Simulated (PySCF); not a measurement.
Species: C₄H₇F₃Ge.
Numbering: `[CH2:1]=[CH:2][CH2:3][GeH2:4][C:5]([F:6])([F:7])[F:8]` (hydrogens: H9, H10 on C1; H11 on C2; H12, H13 on C3; H14, H15 on Ge4)

Computed by this run: PySCF, PBE0-D3(BJ)/def2-SVP geometry optimisation, gas phase; density fitting, grid level 1; the optimiser is geomeTRIC in internal coordinates, started from a GFN2-xTB structure with every atom displaced at random (about 0.01 Å).

Step 0: E = -68894.2041 eV
```
atom  x, y, z in Å  |  force x, y, z in eV/Å
C1      2.5294   -0.6014    0.2715   -1.760   1.107  -0.955
C2      1.2570   -0.7070   -0.1597    0.631   0.346  -0.045
C3      0.4927    0.3633   -0.8900    0.655   0.054   0.690
Ge4    -0.8609    1.1596    0.2881   -0.900  -1.022  -0.399
C5     -2.0738   -0.3560    0.9013    0.267   0.271   0.366
F6     -2.4451   -1.1576   -0.1007    0.061  -0.127  -0.197
F7     -3.2011    0.0864    1.4816    0.126   0.098  -0.106
F8     -1.4532   -1.1252    1.8213   -0.026   0.001  -0.209
H9      3.0714    0.3270    0.1176    0.292   0.208  -0.073
H10     3.0070   -1.3778    0.7953    0.725  -1.222   0.795
H11     0.7061   -1.6236    0.0300   -0.140  -0.366   0.092
H12     1.1921    1.1586   -1.2012   -0.178   0.001  -0.119
H13    -0.0147   -0.0414   -1.7707   -0.165  -0.008  -0.180
H14    -0.3982    1.7783    1.5596    0.546   0.353   0.680
H15    -1.8311    2.0996   -0.4010   -0.131   0.305  -0.340
```

Step 1: E = -68894.3180 eV
```
atom  x, y, z in Å  |  force x, y, z in eV/Å
C1      2.4246   -0.5759    0.3437    0.365  -0.283   0.121
C2      1.2052   -0.6994   -0.1794   -0.194   0.077   0.042
C3      0.4706    0.3759   -0.9098   -0.019  -0.088  -0.077
Ge4    -0.8928    1.1564    0.2624    0.087   0.191   0.215
C5     -1.9974   -0.3770    0.9161   -0.011  -0.064  -0.169
F6     -2.3865   -1.1453   -0.1197   -0.002   0.019  -0.013
F7     -3.1044    0.0119    1.5533   -0.077   0.037   0.106
F8     -1.3133   -1.1751    1.7479    0.004   0.029   0.052
H9      3.0248    0.3322    0.2106   -0.053  -0.027   0.028
H10     2.8853   -1.4022    0.9084   -0.122   0.252  -0.145
H11     0.6454   -1.6264   -0.0022    0.054  -0.006  -0.056
H12     1.1473    1.1769   -1.2434   -0.001   0.034   0.008
H13    -0.0551   -0.0162   -1.7964    0.030  -0.004   0.020
H14    -0.2340    1.8049    1.5051   -0.124  -0.064  -0.172
H15    -1.8420    2.1423   -0.4534    0.064  -0.104   0.039
```

Task: Estimate the geometry and energy of step 2. (The exact step hangs on the optimiser's Hessian estimate; all steps are aligned on step 1, rigid shifts and turns removed.)

Result: E = -68894.3287 eV, largest force 0.089 eV/Å
```
atom  x, y, z in Å  |  force x, y, z in eV/Å
C1      2.4642   -0.5829    0.3246   -0.009   0.016  -0.057
C2      1.2323   -0.7014   -0.1779   -0.020  -0.020   0.039
C3      0.4759    0.3687   -0.8942    0.018  -0.020   0.051
Ge4    -0.8993    1.1488    0.2743    0.059  -0.025   0.035
C5     -2.0348   -0.3671    0.9210    0.016  -0.018  -0.086
F6     -2.4207   -1.1370   -0.1148   -0.001   0.033   0.057
F7     -3.1437    0.0429    1.5464   -0.031   0.021   0.010
F8     -1.3721   -1.1630    1.7725    0.018  -0.021  -0.008
H9      3.0414    0.3402    0.2071    0.019   0.001   0.011
H10     2.9415   -1.4060    0.8639   -0.029   0.032  -0.018
H11     0.6934   -1.6434   -0.0223   -0.005  -0.023  -0.014
H12     1.1425    1.1803   -1.2246   -0.016   0.029   0.003
H13    -0.0433   -0.0260   -1.7824    0.007  -0.009   0.008
H14    -0.2644    1.8065    1.5086   -0.021   0.005   0.000
H15    -1.8354    2.1220   -0.4590   -0.005  -0.002  -0.031
```

The energy changes by -0.0107 eV. The first-order estimate −F·Δx gives -0.0201 eV and the mean of the old and new forces, exact on a quadratic surface, -0.0111 eV. The step makes an angle of 80° with the force vector and moves no atom by more than 0.072 Å.

The cost below is that of the whole optimisation. On an Arm Neoverse V1 with one thread, shared host, this took 4.1 min of wall time and 0.68 GiB of memory at its peak.
